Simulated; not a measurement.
The numbers below are computed, except where a source is named.
Species: Mo+. Configuration: [Ar] 3d10 4s2 4p4 4d5 5d2 (not the ground configuration). Level of theory: scalar-relativistic Kohn-Sham, PBEsol, spin-polarised, spherical densities, point nucleus; open shells are filled with parallel spins first (spin-orbit coupling, left out, can overturn this in heavy ions) (a radial shooting solver on a logarithmic mesh with Libxc functionals).

Normalised radial functions P(r) = r R(r), r in bohr:

```
   r/bohr * 4s up, o 4s down, + 4p down (the largest magnitude, 1.1, reaches the edge; | marks zero, & curves that meet)
 0.005404                             +  *o
 0.007266                             +   &
 0.009847                             |+   &
  0.01335                             |+    &
  0.01809                             | +   &
  0.02432                             |  + &
  0.03296                             |  & +
  0.04466                             &     +
  0.06053                         &   |       +
  0.08138                     &       |        +
   0.1103                   o*        |      +
   0.1495                        &    | +
   0.2026                       +     |   &
   0.2724                +            |            &
   0.3691                 +           |             &
   0.5003                           + |&
    0.678            o*               |            +
   0.9116  &                          |                       +
    1.235     *o                      |                       +
    1.674                *o           |              +
    2.269                         &   |     +
    3.051                            &| +
    4.135                             &
    5.604                             &
    7.595                             &
    10.21                             &
    13.84                             &
```

4s up: eigenvalue -89.786 eV, 3 radial nodes at r = 0.0446, 0.180, 0.513 bohr, <r> = 1.09 bohr, 90 % of the charge inside 1.58 bohr. 4s down: eigenvalue -83.392 eV, 3 radial nodes at r = 0.0446, 0.179, 0.512 bohr, <r> = 1.08 bohr, 90 % of the charge inside 1.58 bohr. 4p down: eigenvalue -56.689 eV, 2 radial nodes at r = 0.160, 0.521 bohr, <r> = 1.20 bohr, 90 % of the charge inside 1.77 bohr.

Timing: the calculation behind this needed 0.34 s (wall time) on one thread (processor not recorded).
